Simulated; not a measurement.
The numbers below are computed, except where a source is named.
Eu43+, configuration [Ar] 3d2.

Code: a radial shooting solver on a logarithmic mesh with Libxc functionals. Model: Dirac Kohn-Sham, PBE, spin-unpolarised, spherical densities, point nucleus; open shells are shared between the two j in proportion to 2j + 1.

Energy parts (hartree):
| part | energy |
|---|---|
| total | -9294.5014 |
| kinetic | 10226.6963 |
| electron-nucleus | -20766.8818 |
| Hartree | 1400.7009 |
| exchange-correlation | -155.0168 |

Orbitals (lengths in bohr, moments of r in powers of bohr):
\begin{tabular}{lrrrr}
orbital & occ. & eigenvalue (hartree) & <r^2> & <r^4> \\ \hline
1s1/2 & 2 & -1868.851 & 0.0006790 & 1.225e-06 \\
2s1/2 & 2 & -382.1374 & 0.01044 & 0.0001873 \\
2p1/2 & 2 & -367.9873 & 0.007583 & 0.0001157 \\
2p3/2 & 4 & -343.8330 & 0.008770 & 0.0001494 \\
3s1/2 & 2 & -142.4112 & 0.06204 & 0.005671 \\
3p1/2 & 2 & -136.9055 & 0.05664 & 0.004928 \\
3p3/2 & 4 & -131.0779 & 0.06190 & 0.005834 \\
3d3/2 & 0.8 & -122.7430 & 0.04676 & 0.003676 \\
3d5/2 & 1.2 & -121.3799 & 0.04816 & 0.003872 \\
4s1/2 & 0 & -73.05518 & 0.2241 & 0.06903 \\
4p1/2 & 0 & -70.69498 & 0.2186 & 0.06674 \\
4p3/2 & 0 & -68.55764 & 0.2327 & 0.07538 \\
\end{tabular}

The highest occupied level is 3d5/2 at -3302.9 eV. The density falls to 0.001 e/bohr^3 at r = 0.71 bohr. Summed over all electrons, <r^2> = 0.6526 bohr^2, which gives a Langevin (diamagnetic) susceptibility term of -0.517 x 10^-6 cm^3/mol. For comparison, the ionisation energy in NIST's Atomic Spectra Database is 3398 eV (theoretical). In exact Kohn-Sham theory the highest level is minus the ionisation energy, but local and semilocal functionals leave it too shallow, through self-interaction and a potential that decays too fast; potentials with the right tail come closer.

Beside tabulated values, note that spin-unpolarised runs miss the spin-polarisation part of the exchange energy of open shells.

The run behind this took 0.09 s (wall time) on one thread (processor not recorded).
